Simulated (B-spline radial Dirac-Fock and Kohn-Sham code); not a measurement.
# Bk³⁺: non-radiative channels of the 4d5/2 vacancy

System: berkelium as Bk³⁺, configuration [Rn] 5f8, inside a Watson sphere of charge -3 and radius 1.8 Å (a model of the Madelung potential; inside it an electron's potential energy is raised by 24.0 eV).

These are calculated numbers from a radial B-spline solver; the model is independent-particle radiative and Coulomb Auger rates from relativistic LDA hole-state orbitals, with Dirac-Fock energies. Kinetic energies are configuration averages from the vacuum level; the two-hole energies are estimated from single-hole states.

```
transition  kinetic energy (eV)  width (meV)  share (%)
   N5-N7O2                39.09          945       14.5
   N5-N7O3                119.0          823       12.6
   N5-N6O5                233.3          750       11.5
   N5-N7O4                236.0          824       12.6
   N5-N7O5                248.4         1450       22.2
   N5-N7P1                321.4          172        2.6
   N5-N7P2                347.7          152        2.3
   N5-N7P3                362.6          124        1.9
   N5-O4O5                614.0          115        1.8
   N5-O5O5                626.1          128        2.0
```

Coster-Kronig rates are the weakest part of this model and often come out 1.5 to 2.5 times too large. The listed channels hold 84 % of the non-radiative rate. Summed by principal shells, of 6.53 eV in all: NNO 78.7 %, NOO 12.9 %, NNP 7.5 %, NOP 1.0 %.
